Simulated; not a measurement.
Calculated with an electronic-structure code (gas phase, PBE0-D4/def2-TZVP geometries, no zero-point term in ΔE). CCSD(T)/CBS adds triple-zeta CCSD(T) − MP2 to the extrapolated MP2 energy (def2 sets, frozen cores). Functionals use def2-TZVPP. B3LYP here is the variant with VWN-RPA as its local correlation; programs differ in this. Each species was taken in one conformer, which may not be the lowest.

`C[SiH](O)O[SiH3]` → `O[SiH2]C(O)[SiH3]`  (isomerisation)

`C[SiH](O)O[SiH3]`:

Z-matrix (Å, degrees):
```
C
Si 1 1.849
H 1 1.093 2 110.7
H 1 1.092 2 110.6 3 -119.7
H 1 1.092 2 110.8 3 120.1
O 2 1.644 1 106.3 3 58.6
O 2 1.637 1 111.1 3 -62.4
H 2 1.485 1 113.0 3 179.6
H 6 0.958 2 117.9 1 172.0
Si 7 1.634 2 144.7 1 61.2
H 10 1.486 7 110.2 2 81.9
H 10 1.488 7 110.7 2 -38.6
H 10 1.484 7 108.4 2 -158.5
```

`O[SiH2]C(O)[SiH3]`:

```xyz
13

O    -2.539    0.881   -0.556
Si   -0.962    1.168   -0.189
C     0.011   -0.443   -0.299
O    -0.734   -1.369    0.513
Si    1.808   -0.314    0.266
H    -2.911    0.100   -0.139
H    -0.812    1.719    1.184
H    -0.446    2.140   -1.184
H    -0.001   -0.753   -1.356
H    -0.286   -2.220    0.513
H     1.904    0.308    1.611
H     2.605    0.477   -0.709
H     2.363   -1.696    0.345
```

```json
{"level": "r2SCAN-D4", "ΔE (kJ/mol)": "342.4", "difference from CCSD(T)/CBS": "-3.1"}
{"level": "PBE0-D4", "ΔE (kJ/mol)": "328.1", "difference from CCSD(T)/CBS": "-17.4"}
{"level": "ωB97X-V", "ΔE (kJ/mol)": "336.2", "difference from CCSD(T)/CBS": "-9.3"}
{"level": "ωB97M-V", "ΔE (kJ/mol)": "340.1", "difference from CCSD(T)/CBS": "-5.4"}
{"level": "B2PLYP", "ΔE (kJ/mol)": "348.9", "difference from CCSD(T)/CBS": "3.4"}
{"level": "B3LYP", "ΔE (kJ/mol)": "343.0", "difference from CCSD(T)/CBS": "-2.5"}
{"level": "HF/def2-TZVPP", "ΔE (kJ/mol)": "373.5", "difference from CCSD(T)/CBS": "28.0"}
{"level": "SCS-MP2/def2-TZVPP", "ΔE (kJ/mol)": "352.7", "difference from CCSD(T)/CBS": "7.2"}
{"level": "HF/def2-QZVPP", "ΔE (kJ/mol)": "376.5", "difference from CCSD(T)/CBS": "31.0"}
{"level": "MP2/def2-QZVPP", "ΔE (kJ/mol)": "356.1", "difference from CCSD(T)/CBS": "10.6"}
{"level": "CCSD(T)/CBS", "ΔE (kJ/mol)": "345.5", "difference from CCSD(T)/CBS": "0"}
```

Largest T1 diagnostic among the species: 0.012.

In def2-TZVPP, CCSD(T) changes the Hartree–Fock value by −30.5 kJ/mol (the triples alone add −5.3 kJ/mol) and MP2 changes it by −19.8 kJ/mol. From PBE to PBE0 (25 % exact exchange), in def2-TZVPP and without D4, ΔE moves by +14.1 kJ/mol.

CCSD(T)/CBS has its own doubt, a few kJ/mol and more with outer-core shells, so smaller differences from it don't rank the levels.

Wall times of runs on species here (13 atoms): PBE0-D4/def2-TZVPP single point (2 runs), 2.9 to 4.1 s each on 2 to 4 threads, plus one NVIDIA H100 GPU for one of the runs; wB97X-V/def2-TZVPP single point (2 runs), 4.6 to 11 s each on 2 to 4 threads, plus one NVIDIA H100 GPU for one of the runs; MP2/def2-QZVPP single point (2 runs), 5.5 to 31 s each on 2 to 4 threads, plus one NVIDIA H100 GPU for one of the runs; CCSD(T)/def2-TZVPP single point (2 runs), 6.5 s to 4.7 min each on 2 to 4 threads, plus one NVIDIA H100 GPU for one of the runs. They ran on AMD EPYC 7R13 or Arm Neoverse V1. The hosts and some GPUs were shared, so the times are rough. The program was a development build.
